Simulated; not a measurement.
Reactions of C2H5FS2 (`CSSCF`).

Calculated with an electronic-structure code (gas phase, PBE0-D4/def2-TZVP geometries, no zero-point term in ΔE). CBS: MP2 limit from def2 TZ/QZ plus the TZ coupled-cluster correction, frozen cores. This one scheme is used for every species. DFT in def2-TZVPP. Elements past krypton have def2 core potentials. For Br, In outer-core shells are correlated without core-valence functions, which leaves a few kJ/mol of doubt a bond. Scalar relativity is left out up to krypton. One conformer a species, not always the lowest.

```json
{"reaction": "`CSSCF` + `N=CCl` → `FC/N=C/Cl` + `CSS`", "MP2/CBS(def2) (kJ/mol)": "6", "PBE0-D4 (kJ/mol)": "1", "r2SCAN-D4 (kJ/mol)": "2"}
{"reaction": "`CSSCF` + `CNB(F)S` → `CN(C)B(F)S` + `FCSS`", "MP2/CBS(def2) (kJ/mol)": "30", "PBE0-D4 (kJ/mol)": "28", "r2SCAN-D4 (kJ/mol)": "30"}
{"reaction": "`CSSCF` + `[OH][In]([OH])[Br]` → `C[O][In]([OH])[Br]` + `FCSS`", "MP2/CBS(def2) (kJ/mol)": "76", "PBE0-D4 (kJ/mol)": "68", "r2SCAN-D4 (kJ/mol)": "67"}
{"reaction": "`CSSCF` + `C[SiH2]N` → `C[SiH2]NCF` + `CSS`", "MP2/CBS(def2) (kJ/mol)": "10", "PBE0-D4 (kJ/mol)": "4", "r2SCAN-D4 (kJ/mol)": "6"}
```

(1) Give the CCSD(T)/CBS values in the same order. (Estimate.)

Largest T1 diagnostic: 0.015, for `C[O][In]([OH])[Br]`.

## Answers

(1) Computed: 4, 27, 68, 6 kJ/mol.

Wall-clock times of runs on species here (5 to 13 atoms): PBE0-D4/def2-TZVPP single point (11 runs), 1.2 to 6 s each on 2 to 4 threads, plus one NVIDIA H100 GPU for one of the runs; PBE0-D4/def2-TZVP vibrational analysis (5 runs), 28 s to 2.2 min each on 2 threads. They ran on various AMD EPYC, Arm Neoverse and Intel Xeon processors (where recorded). Some hosts and some GPUs were shared, and the program was a development build.
